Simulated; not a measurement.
A set of 12 reactions (group exchange), with CCSD(T)/CBS values in kJ/mol:

| reaction | ΔE |
| --- | --- |
| `C[NH][SnH2][F]` + `C=O` → `C[NH][SnH2][CH]=O` + H–F | 94.0 |
| `CNB(F)[SiH3]` + `[SiH3][SiH2][SiH3]` → `C[SiH]([SiH3])[SiH3]` + `NB(F)[SiH3]` | -71.3 |
| `C[O][GeH2][AlH2]` + `C=C[SiH3]` → `C=C[SiH2][AlH2]` + `C[O][GeH3]` | 20.9 |
| `C[CH]([AlH2])[AlH][SiH3]` + `O[SiH3]` → `O[SiH2][AlH][SiH3]` + `C[CH2][AlH2]` | 24.2 |
| `CN(C)P` + `C[SiH2]F` → `F[SiH2]P` + `CN(C)C` | 31.5 |
| `BC([SiH3])Br` + `COC1CO1` → `[SiH3]OC1CO1` + `BC(C)Br` | -148.7 |
| `[OH][Hf]([OH])([OH])[F]` + `O=CC(O)S` → `[OH][Hf]([OH])([OH])[SH]` + `O=CC(O)F` | 99.0 |
| `C[SiH2][AlH][F]` + `C=CN[SiH2][AlH2]` → `[F][AlH][SiH2][SiH2][AlH2]` + `C=CNC` | 80.7 |
| `CC([SiH3])I` + `[F][Sb]([F])[Cl]` → `[F][Sb]([SiH3])[Cl]` + `CC(F)I` | 137.4 |
| `C[SiH2][SnH2][CH3]` + `CSC(N)F` → `[CH3][SnH2][SiH2]F` + `CSC(C)N` | -140.9 |
| `[CH3][GeH2][TeH]` + `FC[SiH3]` → `FC([SiH3])[TeH]` + `[CH3][GeH3]` | 99.5 |
| `[OH][AlH][CH2]S` + `CC#CS` → `[OH][AlH][C]#CS` + `CCS` | -56.1 |

Isolated molecules relaxed with PBE0-D4/def2-TZVP; ΔE leaves out vibrations. CCSD(T)/CBS adds triple-zeta CCSD(T) − MP2 to the extrapolated MP2 energy (def2 sets, frozen cores). This one scheme is used for every species. Functionals use def2-TZVPP. B3LYP here is the variant with VWN-RPA as its local correlation; programs differ in this. Elements past krypton have def2 core potentials. For Br, Ge, Hf, I, Sb, Sn, Te outer-core shells are correlated without core-valence functions, which leaves a few kJ/mol of doubt a bond. Scalar relativity is left out up to krypton. One conformer a species, not always the lowest. Close contacts that the SMILES don't draw, and that count in the energies: Br···B 2.28 Å in `BC(C)Br`; Al···F 1.96 Å in `[F][AlH][SiH2][SiH2][AlH2]`.

(1) Give the mean, mean absolute and largest difference (level minus CCSD(T)/CBS, kJ/mol) for: PBE-D4, B3LYP-D4, ωB97M-V, B2PLYP, r2SCAN, B3LYP, HF/def2-TZVPP, SCS-MP2/def2-TZVPP, CCSD/def2-TZVPP, CCSD(T)/def2-TZVPP, HF/def2-QZVPP, SCS-MP2/def2-QZVPP, HF/CBS(def2), MP2/CBS(def2). (An estimate is asked.)

The largest T1 diagnostic in the set is 0.016, for `C=CN[SiH2][AlH2]` (customary mark 0.02).

CCSD(T)/CBS is a level of theory with its own doubt, and the functionals carry their triple-zeta basis error, so these figures describe this set and don't rank the functionals.

Results:

(1) The calculation gave: 
```tsv
level	mean	mean absolute	largest
PBE-D4	-1.7	9.3	-22.6
B3LYP-D4	1.1	4.7	-15.1
ωB97M-V	2.9	4.8	11.6
B2PLYP	1.5	3.4	8.5
r2SCAN	0.0	4.4	14.1
B3LYP	1.0	6.5	-18.8
HF/def2-TZVPP	2.0	10.7	28.3
SCS-MP2/def2-TZVPP	2.0	3.5	9.0
CCSD/def2-TZVPP	-0.7	2.8	-9.4
CCSD(T)/def2-TZVPP	-1.1	2.6	-7.8
HF/def2-QZVPP	2.7	10.4	31.6
SCS-MP2/def2-QZVPP	2.8	4.6	9.5
HF/CBS(def2)	2.8	10.4	32.0
MP2/CBS(def2)	2.9	6.4	14.5
```

Wall-clock times of runs on species here (2 to 15 atoms): PBE-D4/def2-TZVPP single point (48 runs), 0.2 to 6.5 s each on 2 to 4 threads, plus one NVIDIA H100 GPU for one of the runs; CCSD(T)/def2-QZVPP single point (2 runs), 0.75 to 7 s each on 2 threads; B97M-V/def2-TZVPP single point (33 runs), 0.45 to 15 s each on 2 to 4 threads; wB97M-V/def2-TZVPP single point (48 runs), 0.55 to 25 s each on 2 to 4 threads, plus one NVIDIA H100 GPU for one of the runs; PBE0-D4/def2-TZVP relaxation (48 runs), 0.76 s to 4.6 min each on 2 to 4 threads, plus one NVIDIA H100 GPU for one of the runs; CCSD(T)/def2-TZVPP single point (48 runs), 0.25 s to 23 min each on 2 to 4 threads, plus one NVIDIA H100 GPU for 2 of the runs. They ran on various AMD EPYC, Arm Neoverse and Intel Xeon processors (where recorded). Some hosts and some GPUs were shared, and the program was a development build.
